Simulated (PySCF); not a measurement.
## Core levels of SMILES Br[C@]12C[C@H]3C[C@H](C[C@H](C3)C1)C2, C10H15Br

Molfile (atoms numbered from 1):
```
C10H15Br
     RDKit          3D

 26 28  0  0  0  0  0  0  0  0999 V2000
    2.0201    1.3557   -2.4653 Br  0  0  0  0  0  0  0  0  0  0  0  0
    0.8536    0.5736   -1.0414 C   0  0  2  0  0  0  0  0  0  0  0  0
    1.6828   -0.4029   -0.2253 C   0  0  0  0  0  0  0  0  0  0  0  0
    0.7880   -1.0008    0.8644 C   0  0  1  0  0  0  0  0  0  0  0  0
    0.2649    0.1193    1.7630 C   0  0  0  0  0  0  0  0  0  0  0  0
   -0.5477    1.1048    0.9241 C   0  0  2  0  0  0  0  0  0  0  0  0
   -1.7249    0.3779    0.2744 C   0  0  0  0  0  0  0  0  0  0  0  0
   -1.1978   -0.7420   -0.6227 C   0  0  2  0  0  0  0  0  0  0  0  0
   -0.3870   -1.7309    0.2145 C   0  0  0  0  0  0  0  0  0  0  0  0
   -0.3048   -0.1429   -1.7132 C   0  0  0  0  0  0  0  0  0  0  0  0
    0.3458    1.7050   -0.1650 C   0  0  0  0  0  0  0  0  0  0  0  0
    2.0734   -1.1952   -0.8686 H   0  0  0  0  0  0  0  0  0  0  0  0
    2.5326    0.1124    0.2287 H   0  0  0  0  0  0  0  0  0  0  0  0
    1.3749   -1.7069    1.4613 H   0  0  0  0  0  0  0  0  0  0  0  0
   -0.3612   -0.3001    2.5534 H   0  0  0  0  0  0  0  0  0  0  0  0
    1.1015    0.6369    2.2378 H   0  0  0  0  0  0  0  0  0  0  0  0
   -0.9217    1.9112    1.5636 H   0  0  0  0  0  0  0  0  0  0  0  0
   -2.3167    1.0809   -0.3165 H   0  0  0  0  0  0  0  0  0  0  0  0
   -2.3749   -0.0397    1.0463 H   0  0  0  0  0  0  0  0  0  0  0  0
   -2.0379   -1.2620   -1.0958 H   0  0  0  0  0  0  0  0  0  0  0  0
   -1.0227   -2.1726    0.9846 H   0  0  0  0  0  0  0  0  0  0  0  0
   -0.0182   -2.5414   -0.4183 H   0  0  0  0  0  0  0  0  0  0  0  0
   -0.8785    0.5577   -2.3250 H   0  0  0  0  0  0  0  0  0  0  0  0
    0.0704   -0.9328   -2.3686 H   0  0  0  0  0  0  0  0  0  0  0  0
   -0.2212    2.4210   -0.7649 H   0  0  0  0  0  0  0  0  0  0  0  0
    1.1862    2.2366    0.2877 H   0  0  0  0  0  0  0  0  0  0  0  0
  2  1  1  6
  2  3  1  0
  3  4  1  0
  4  5  1  0
  5  6  1  0
  6  7  1  0
  7  8  1  0
  8  9  1  0
  8 10  1  0
  6 11  1  0
 10  2  1  0
 11  2  1  0
  9  4  1  0
  3 12  1  0
  3 13  1  0
  4 14  1  1
  5 15  1  0
  5 16  1  0
  6 17  1  1
  7 18  1  0
  7 19  1  0
  8 20  1  6
  9 21  1  0
  9 22  1  0
 10 23  1  0
 10 24  1  0
 11 25  1  0
 11 26  1  0
M  END
```

Calculated values (PySCF integrals, density fitting): core levels, B3LYP/pcSseg-1 (x2c-TZVPall-2c with s functions decontracted on Br), gas phase, finite nuclei, structure from GFN2-xTB. The geometry comes from tight binding; its bonds to heavy atoms can be off by up to a tenth of an ångström.

Spinor energies are not binding energies: they lack relaxation and carry the functional's self-interaction error, while the splittings of deep shells compare well with spectra.

**Question.** List the spinor energies −ε of Br1 between 25 eV and 9 keV with their spin–orbit splittings (two-component X2C with spin–orbit coupling (screened-nuclear two-electron part)).

**Answer.** 
| shell | −ε (eV) | splitting (eV) |
| --- | --- | --- |
| 2s | 1749.8 |  |
| 2p1/2 | 1574.6 | 47.21 |
| 2p3/2 | 1527.4 |  |
| 3s | 244.13 |  |
| 3p1/2 | 182.92 | 6.91 |
| 3p3/2 | 176.01 |  |
| 3d3/2 | 69.78 | 1.06 |
| 3d5/2 | 68.72 |  |

Run time: the PySCF run behind this (26 atoms in its input) took 8.4 min of wall time on one thread of Arm Neoverse V2, with a peak memory of 2.5 GiB. The host was shared, so the time is rough.
